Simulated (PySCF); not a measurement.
Predicted microwave data (PBE0-D3(BJ)/def2-SVP geometry optimisation, gas phase (PySCF 2.14.0)) for one isomer of C3H6F2Ge:

| Item | Value |
| --- | --- |
| Rotational constants | A = 3045, B = 1791, C = 1359 MHz |
| Dipole components | \|μa\| = 1.42 D, \|μb\| = 2.65 D, \|μc\| = 0.31 D |
| Inertial defect | -76.33 u·Å² |
| κ | -0.49 |

Task: Which structure is it? (One computed conformer of each.)
A. `[F:1][C@@H:2]1[CH2:3][C@H:4]([F:5])[GeH2:6]1` with F1–C2–C3–C4 -146°, C2–C3–C4–F5 146°, C3–C4–Ge6–C2 -18°, F1–C2–Ge6–C4 136°
B. `[F:1][C@@H:2]1[CH2:3][GeH2:4][C@H:5]1[F:6]` with F1–C2–C3–Ge4 -88°, C2–C3–Ge4–C5 -19°, C3–Ge4–C5–F6 -92°, F1–C2–C5–Ge4 90°
C. `[CH2:1]=[C:2]([GeH3:3])[CH:4]([F:5])[F:6]` with C1–C2–C4–F5 -131°
D. `[CH2:1]=[C:2]([CH2:3][F:4])[GeH2:5][F:6]` with C1–C2–C3–F4 -142°, C1–C2–Ge5–F6 -123°

Result: D. It is C=[C](CF)[GeH2][F], an asymmetric top, point group C1. The candidates at the same level (rigid rotor, commonest isotopes):

| SMILES | A (MHz) | B (MHz) | C (MHz) | μa (D) | μb (D) | μc (D) | Δ (u·Å²) | point group | rotor |
| --- | --- | --- | --- | --- | --- | --- | --- | --- | --- |
| C=[C]([GeH3])C(F)F | 3286 | 1486 | 1262 | 0.32 | 2.12 | 0.35 | -93.26 | C1 | asymmetric top |
| F[C@@H]1C[C@H](F)[GeH2]1 | 3007 | 1992 | 1313 | 0.00 | 0.58 | 1.60 | -36.94 | Cs | asymmetric top |
| F[C@@H]1[CH2][GeH2][C@H]1F | 2917 | 2183 | 1572 | 0.61 | 0.35 | 0.55 | -83.16 | C1 | asymmetric top |
| C=[C](CF)[GeH2][F] | 3045 | 1791 | 1359 | 1.42 | 2.65 | 0.31 | -76.33 | C1 | asymmetric top |

`C=[C]([GeH3])C(F)F` has B 17 % too low; `F[C@@H]1C[C@H](F)[GeH2]1` has B 11 % too high; `F[C@@H]1[CH2][GeH2][C@H]1F` has B 22 % too high. No structure here is proved a minimum.

Run times: 4 timed runs behind this (PBE0-D3(BJ)/def2-SVP geometry optimisation; inputs of 12 atoms) took 65 to 96 s of wall time each, on one thread of various Arm Neoverse and Intel Xeon processors. The hosts were shared with other jobs.
